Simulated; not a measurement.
All-electron atom: Ca IV in [He] 2s2 2p5 3s2 3p5 4s1 (not the ground configuration).

Method: Dirac Kohn-Sham, exchange-only LDA, spin-unpolarised, spherical densities, finite nucleus; open shells fill j = l - 1/2 first; Fermi nuclear charge, rms radius 3.4776 fm; computed with a radial shooting solver on a logarithmic mesh with Libxc functionals.

Energy parts (hartree):
| part | energy |
|---|---|
| total | -661.34275 |
| kinetic | 667.40559 |
| electron-nucleus | -1541.94047 |
| Hartree | 243.42027 |
| exchange | -30.22814 |

Orbitals (lengths in bohr, moments of r in powers of bohr; <r^-3> diverges for s and p1/2):
\begin{tabular}{lrrrr}
orbital & occ. & eigenvalue (hartree) & <r^2> & <r^-3> \\ \hline
1s1/2 & 2 & -148.1897 & 0.007967 & - \\
2s1/2 & 2 & -17.85497 & 0.1523 & - \\
2p1/2 & 2 & -15.19238 & 0.1249 & - \\
2p3/2 & 3 & -15.04996 & 0.1267 & 193.1 \\
3s1/2 & 2 & -3.29451 & 1.309 & - \\
3p1/2 & 2 & -2.57219 & 1.455 & - \\
3p3/2 & 3 & -2.55331 & 1.470 & 25.72 \\
3d3/2 & 0 & -1.44722 & 1.860 & 2.450 \\
3d5/2 & 0 & -1.44518 & 1.865 & 2.431 \\
4s1/2 & 1 & -0.98129 & 8.127 & - \\
4p1/2 & 0 & -0.79766 & 10.01 & - \\
4p3/2 & 0 & -0.79445 & 10.08 & 4.385 \\
4f5/2 & 0 & -0.35534 & 22.56 & 0.02987 \\
4f7/2 & 0 & -0.35532 & 22.57 & 0.02985 \\
5s1/2 & 0 & -0.44519 & 31.02 & - \\
\end{tabular}

The highest occupied level is 4s1/2 at -26.702 eV. The configuration is held as typed, so some empty levels lie below it. The density falls to 0.001 e/bohr^3 at r = 3.78 bohr. Summed over all electrons, <r^2> = 19.02 bohr^2, which gives a Langevin (diamagnetic) susceptibility term of -15.1 x 10^-6 cm^3/mol.

The run behind this took 0.11 s (wall time) on one thread of Arm Neoverse N1. The host was shared with other jobs, which can slow a run.
